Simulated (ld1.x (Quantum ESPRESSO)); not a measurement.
# Rn RRKJ: all-electron and pseudo phase curves

* Element: Rn
* Generator: ld1.x (Quantum ESPRESSO) 7.5
* Type: norm-conserving RRKJ (Kleinman–Bylander form)
* Functional: LDA (PZ)
* Relativity: scalar-relativistic
* Frozen core: [Xe] 4f14
* Valence charge: 18
* Reference configuration: 5d10 6s2 6p6
* Partial waves: 6s (bound): rc 1.55 bohr; 6p (bound): rc 1.85 bohr; 5d (bound): rc 1.85 bohr; 5f channel at 0.15 Ry: rc 1.70 bohr
* Local potential: all-electron potential smoothed inside 1.25 bohr (lloc = -1)
* Core correction: a·sin(br)/r model core, default radius (core density twice the valence density)
* rho0: 0.02

The phase is arctan(r·u′/u) with u = r·R(r), unwrapped; energies in Ry, scanned from -5 to 5 Ry. A pole is an energy at which the radial function vanishes at the test radius. The pseudo phase is shifted by a multiple of π to meet the all-electron one at the reference energy, and phase errors are pseudo minus all-electron; the curves can meet again beyond the range given. Levels narrower than the energy grid can be missing from the lists of poles.

```csv
channel,radius (bohr),reference energy (Ry),"poles, all-electron","poles, pseudo",unbroken range about the reference energy with phases within 0.05 rad,phase error 1 Ry above the reference energy (rad)
s,1.99,-1.63,1.51,1.22,below 2.5,-0.004
p,1.99,-0.58,4.54,3.77,below 4.4,-0.012
d,1.99,-3.41,-3.06,-3.05,below 1.4,+0.002
f,1.99,0.15,3.36,3.41,the whole range,+0.004
```

Note: ghost states, extra bound levels that the all-electron valence spectrum of the same l lacks: s at -263.1 eV, p at -120.7 eV. A true bound ghost makes a file unfit for plane-wave use.

Phases in the p channel:

| E (Ry) | all-electron | pseudo |
| --- | --- | --- |
| -5.00 | 1.302 | 1.296 |
| -4.48 | 1.280 | 1.273 |
| -3.96 | 1.251 | 1.244 |
| -3.44 | 1.214 | 1.207 |
| -2.92 | 1.164 | 1.157 |
| -2.40 | 1.093 | 1.086 |
| -1.88 | 0.983 | 0.977 |
| -1.36 | 0.796 | 0.792 |
| -0.84 | 0.450 | 0.449 |
| -0.32 | -0.136 | -0.137 |
| 0.20 | -0.713 | -0.722 |
| 0.72 | -1.050 | -1.065 |
| 1.24 | -1.233 | -1.251 |
| 1.76 | -1.342 | -1.363 |
| 2.28 | -1.414 | -1.438 |
| 2.80 | -1.465 | -1.493 |
| 3.32 | -1.504 | -1.538 |
| 3.84 | -1.536 | -1.576 |
| 4.36 | -1.562 | -1.612 |
| 4.88 | -1.586 | -1.648 |

The run behind this needed 4 s of wall time on one thread (processor not recorded).
